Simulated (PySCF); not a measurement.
B(CF3)(Cl)(F) (CBClF4), SMILES C(F)(F)(F)B(F)Cl. Atoms are numbered in the order given.

```xyz
7

B      0.0984     0.0392     0.7352
C      0.2344    -0.3681    -0.8238
F     -0.6352     0.2609    -1.6202
F      0.0432    -1.6919    -0.9705
F      1.4747    -0.0816    -1.2616
Cl    -1.0578     1.2109     1.2741
F      0.9045    -0.5511     1.5864
```

Geometry optimised at ωB97X-D3(BJ)/def2-SVP. This is a generated structure with no PubChem entry under its InChIKey; it may be hypothetical.

The numbers are results of PySCF with PBE/def2-TZVP, not measurements.

Atomic charges (e):

| atom | meta-Löwdin | Löwdin |
|---|---|---|
| B1 | 0.33 | -1.07 |
| C2 | 0.64 | (withheld) |
| F3 | -0.25 | (withheld) |
| F4 | -0.25 | (withheld) |
| F5 | -0.25 | (withheld) |
| Cl6 | 0.00 | 0.67 |
| F7 | -0.22 | (withheld) |

### Question
Fill in the missing entries. (The exact figures need the calculation; the answer reports its results.)

### Answer

- C2, Löwdin: -0.69
- F3, Löwdin: 0.24
- F4, Löwdin: 0.23
- F5, Löwdin: 0.23
- F7, Löwdin: 0.40

Computed Mayer and Wiberg (Löwdin basis) orders of the bonds:
| bond | Mayer | Wiberg |
|---|---|---|
| B1–C2 | 0.94 | 1.04 |
| C2–F3 | 1.16 | 1.79 |
| C2–F4 | 1.13 | 1.76 |
| C2–F5 | 1.13 | 1.76 |
| B1–Cl6 | 1.39 | 2.26 |
| B1–F7 | 1.32 | 2.17 |
